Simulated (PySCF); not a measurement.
CH$_{6}$FNSi (SMILES CN[SiH2]F), singlet, geometry from GFN2-xTB, atoms displaced at random by about 0.03 Å a coordinate. Base run: TPSS/6-31G, gradient (PySCF).

Input for PySCF:
```python
from pyscf import gto, scf, dft

mol = gto.M(
    atom='''
Si    0.63330735   -0.49250719    0.39430715
F     1.71690517    0.18298223   -0.56759529
N    -0.93849597    0.32172938    0.47529564
C    -1.85233845    0.36915532   -0.61385563
H     0.40725031   -1.78665894   -0.33423620
H     1.23599251   -0.39029681    1.70030958
H    -1.05958499    1.00469923    1.17176057
H    -2.90445710    0.35744141   -0.12980524
H    -1.71703999    1.31008764   -1.13888353
H    -1.78519967   -0.46105118   -1.25835066
''',
    basis='6-31g',
    verbose=4,
)

mf = dft.RKS(mol)
mf.xc = 'tpss'
mf.kernel()
g = mf.nuc_grad_method()
grad = g.kernel()
```

The coordinate followed is x of atom 3.

Variants of this job, named by their change:

| change | dE/dx (Eh/bohr) | net force (Eh/bohr) |
|---|---|---|
| base | -0.049746 | 0.000181 |
| grids.level = 0; grid_response = on | -0.047273 | 0.000000 |
| conv_tol = 1e-4 | -0.049838 | 0.000181 |
| density fitting = on; auxbasis_response = off | -0.049156 | 0.000589 |
| finite difference step (bohr) = 1e-4; conv_tol = 1e-11 | -0.049738 | - |
| conv_tol = 1e-6 | -0.049745 | 0.000181 |
| grids.level = 5; grid_response = on | -0.049730 | 0.000000 |
| finite difference step (bohr) = 0.01; conv_tol = 1e-11 | -0.049733 | - |
| finite difference step (bohr) = 1e-3; conv_tol = 1e-11 | -0.049738 | - |
| grids.level = 5; grid_response = off | -0.049736 | 0.000009 |
| finite difference step (bohr) = 0.2; conv_tol = 1e-11 | -0.047497 | - |
| finite difference step (bohr) = 1e-5; conv_tol = 1e-11 | -0.049738 | - |

The net force is zero for an exact gradient.
